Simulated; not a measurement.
Results of a calculation; reference values are marked as such.
Species: Se III. Configuration: [Ar] 3d10 4s2 4p2 (the NIST ground configuration).

Level of theory: scalar-relativistic Kohn-Sham, B86b exchange with PBE correlation, spin-unpolarised, spherical densities, finite nucleus; Fermi nuclear charge, rms radius 4.14 fm (a radial shooting solver on a logarithmic mesh with Libxc functionals).

Energy parts (hartree):
total: -2429.22433
kinetic: 2478.89634
electron-nucleus: -5829.69583
Hartree: 1009.17143
exchange-correlation: -87.59627

Orbitals (lengths in bohr, moments of r in powers of bohr; r(max) is where P^2 peaks):
orbital  occ.  eigenvalue (hartree)   <1/r>      <r>       <r^4>   r(max)
1s          2             -460.4809   34.56  0.04408  0.00001763  0.02880
2s          2             -59.91530   7.633   0.1959    0.003544   0.1644
2p          6             -52.80123   7.475   0.1711    0.002579   0.1317
3s          2              -8.68526   2.489   0.5738      0.2294   0.5021
3p          6              -6.45989   2.336   0.5892      0.2832   0.5003
3d         10              -2.78737   2.035   0.6285      0.5415   0.4527
4s          2              -1.38450  0.7814    1.691       16.33    1.472
4p          2              -0.93691  0.6564    1.986       32.76    1.693

The highest occupied level is 4p at -25.495 eV. The electron density at the nucleus is 4.03e+04 e/bohr^3 (large components only). The density falls to 0.001 e/bohr^3 at r = 3.58 bohr. For comparison, the ionisation energy in NIST's Atomic Spectra Database is 31.70 eV (measured). In exact Kohn-Sham theory the highest level is minus the ionisation energy, but local and semilocal functionals leave it too shallow, through self-interaction and a potential that decays too fast; potentials with the right tail come closer.

Beside tabulated values, note that spin-unpolarised runs miss the spin-polarisation part of the exchange energy of open shells.

The run behind this needed 0.09 s of wall time on one thread (processor not recorded).
